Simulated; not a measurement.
Species: [CpFe(C6H6)]+, charge 1, multiplicity 1, gas phase. Level: B3LYP-D3(BJ)/def2-TZVP // r2SCAN-D4/def2-SVP. B3LYP has the VWN-RPA correlation part, as in Gaussian. The multiplicity was assumed; other spin states weren't computed. 1 Ha = 27.2114 eV.

```json
[
 {"state (all at the geometry of the parent)": "parent, N electrons", "total energy (Ha)": "-1689.54778"},
 {"state (all at the geometry of the parent)": "N − 1 electrons", "total energy (Ha)": "-1689.09865"},
 {"state (all at the geometry of the parent)": "N + 1 electrons", "total energy (Ha)": "-1689.71124"}
]
```

Q: Work out the vertical ionisation energy, the vertical electron affinity, and from them the chemical potential μ = −(IE + EA)/2, the hardness η = IE − EA and the electrophilicity μ²/(2η).

A: IE = E(N − 1) − E(N) = 0.44913 Ha = 12.22 eV. EA = E(N) − E(N + 1) = 0.16346 Ha = 4.45 eV. Both are measured against an electron at rest far away. Fundamental gap IE − EA = 7.77 eV. μ = −(12.22 + 4.45)/2 = -8.34 eV. η = 7.77 eV. μ²/(2η) = 4.48 eV.
